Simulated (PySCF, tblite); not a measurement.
Isomers of C5H8Si. Method: GFN2-xTB as coded in tblite; computed harmonic values from a numerical Hessian at the method's own geometry, unscaled. Errors from tens to a few hundred cm⁻¹ against measured bands are possible. Modes of hydrogen on silicon can be 10 to 20 % off. One conformer each.

Electronic energies: PBE0-D3(BJ)/def2-SVP at its own geometries (PySCF, gas phase).

```json
{"SMILES": "C[SiH]1C=CC=C1", "electronic energy, lowest = 0 (kcal/mol)": "0.0"}
{"SMILES": "CC1=CC=C[SiH2]1", "electronic energy, lowest = 0 (kcal/mol)": "5.8"}
{"SMILES": "CC#C[SiH]1CC1", "electronic energy, lowest = 0 (kcal/mol)": "40.1"}
```

Question: How do GFN2-xTB zero-point energies change the relative energies?

Answer: 
```tsv
SMILES	ZPE (kcal/mol)	of it from modes above 1550 cm⁻¹	electronic (kcal/mol)	with ZPE, lowest = 0 (kcal/mol)	lowest mode (cm⁻¹)	rings
C[SiH]1C=CC=C1	68.2	38.3	0.0	0.0	109	1
CC1=CC=C[SiH2]1	67.1	37.0	5.8	4.7	111	1
CC#C[SiH]1CC1	67.4	37.0	40.1	39.3	23	1
```

The zero-point energies span 1.1 kcal/mol, from `CC1=CC=C[SiH2]1` to `C[SiH]1C=CC=C1`. The order is unchanged.

Question: And how do the electronic energies of GFN2-xTB itself compare?

Answer: `C[SiH]1C=CC=C1` 9.3; `CC1=CC=C[SiH2]1` 0.0; `CC#C[SiH]1CC1` 40.0 kcal/mol, lowest = 0. Against the energies above, taken from the same isomer `C[SiH]1C=CC=C1`, the largest difference is 15.1 kcal/mol. The two levels were optimised apart and needn't hold the same conformer.

Wall-clock times with 14 atoms in the input: PBE0-D3(BJ)/def2-SVP geometry optimisation in PySCF (3 runs), 52 to 85 s each. They ran on one thread of Arm Neoverse N1 or Arm Neoverse V1. The times give a sense of scale. The hosts were shared with other jobs, which can slow a run.
